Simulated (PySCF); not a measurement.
Spectrum to structure. Method: TDDFT PBE0/def2-SVPD, vertical, gas phase, core orbitals frozen in the response (PySCF). Geometries: GFN2-xTB, one conformer each.

```
state  ν̃ (cm⁻¹)       f  main configurations (H = HOMO, L = LUMO)
   S1      35500   0.018                                 H→L (99%)
   S2      39270  0.0011                               H→L+1 (96%)
   S3      42050  0.0036                               H→L+2 (94%)
   S4      47400   0.234                               H→L+3 (96%)
   S5      48250   0.011                               H→L+4 (93%)
   S6      48950  0.0032                               H→L+5 (91%)
   S7      50620  0.0006                               H→L+6 (86%)
   S8      53790  0.0003     H→L+7 (62%), H→L+8 (23%), H→L+6 (10%)
```

Question: Which structure fits? All have the formula C6H9NSi.
A. `n1(cccc1)[C@H]1C[SiH2]1`
B. `C1C=C[SiH2]N1C1=CC1`
C. `N#C[C@]1(C[SiH3])[C@@H]2C[C@@H]21`

Answer: B. Its S1, at 4.40 eV, is the lowest among the candidates; the nearest of the others has S1 at 4.97 eV. S1 is HOMO→LUMO (99%). Löwdin shares by element: HOMO carbon 58% or more, nitrogen 21% (atoms not listed hold the other 21%); LUMO carbon 72% or more, silicon 10% (atoms not listed hold the other 19%). At the same level the other candidates give, for their lowest levels:
- `c1ccn([C@H]2C[SiH2]2)c1`: 4.97 eV (f 0.014); 5.11 eV (f 0.176); 5.65 eV (f 0.001); 5.70 eV (f 0.009); 5.98 eV (f 0.005); T1 4.18 eV; HOMO -6.04, LUMO -0.22 eV
- `N#C[C@]1(C[SiH3])[C@@H]2C[C@@H]21`: 7.29 eV (f 0.002); 7.37 eV (f 0.006); 7.45 eV (f 0.004); 7.55 eV (f 0.013); 7.71 eV (f 0.025); T1 6.19 eV; HOMO -8.16, LUMO 0.29 eV
Triplets come from the Tamm–Dancoff approximation.

Time and hardware: 3 timed runs behind this (TDDFT PBE0/def2-SVPD; inputs of 17 atoms) needed 34 s to 1.7 min of wall time each, on one thread of various Arm Neoverse and Intel Xeon processors. The hosts were shared with other jobs.
